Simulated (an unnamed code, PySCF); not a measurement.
Ge(Me)(SH)3 (CH₆GeS₃), SMILES [CH3][Ge]([SH])([SH])[SH]. Atoms are numbered in the order given.

```xyz
11

C     -2.1473    -0.6756     0.0427
Ge    -0.3025    -0.0362     0.0273
S      0.9496    -1.7275    -0.7693
S     -0.2548     1.8335    -1.2111
S      0.4934     0.5673     2.0438
H     -2.7957     0.1021     0.4700
H     -2.4696    -0.9015    -0.9845
H     -2.2157    -1.5858     0.6554
H      2.1193    -1.0650    -0.6185
H      0.9994     2.1680    -0.8298
H      0.8507    -0.6958     2.3750
```

Geometry optimised at B3LYP-D3(BJ)/def2-SVP. The values are those of a single conformer.

Two levels are set side by side: PBE-D3(BJ)/def2-SVP (unnamed code) and B3LYP-D3(BJ)/def2-SVP (unnamed code). Each level has its own optimised geometry; the coordinates shown are those of the second. Frequencies come from the Hessian of PySCF at each geometry. Differences are taken from unrounded values.

| quantity | B3LYP-D3(BJ) | PBE-D3(BJ) | PBE-D3(BJ) minus B3LYP-D3(BJ) |
|---|---|---|---|
| mean bond length (Å) | 1.605 | 1.612 | 0.007 |
| bond C1–Ge2 (Å) | 1.953 | 1.956 | 0.003 |
| bond Ge2–S3 (Å) | 2.250 | 2.255 | 0.005 |
| bond Ge2–S4 (Å) | 2.243 | 2.247 | 0.004 |
| bond Ge2–S5 (Å) | 2.250 | 2.254 | 0.004 |
| bond C1–H6 (Å) | 1.099 | 1.106 | 0.007 |
| bond C1–H7 (Å) | 1.100 | 1.107 | 0.007 |
| bond C1–H8 (Å) | 1.099 | 1.107 | 0.007 |
| bond S3–H9 (Å) | 1.353 | 1.362 | 0.009 |
| bond S4–H10 (Å) | 1.353 | 1.362 | 0.010 |
| bond S5–H11 (Å) | 1.354 | 1.363 | 0.010 |
| highest harmonic wavenumber (cm⁻¹) | 3160 | 3112 | -48 |
| mean harmonic wavenumber (cm⁻¹) | 1052 | 1026 | -26 |
| zero-point energy (kcal/mol) | 40.61 | 39.59 | -1.01 |

GGA bonds tend to be longer and softer than those of functionals with exact exchange. Differences between two approximate levels are no errors against the true value.
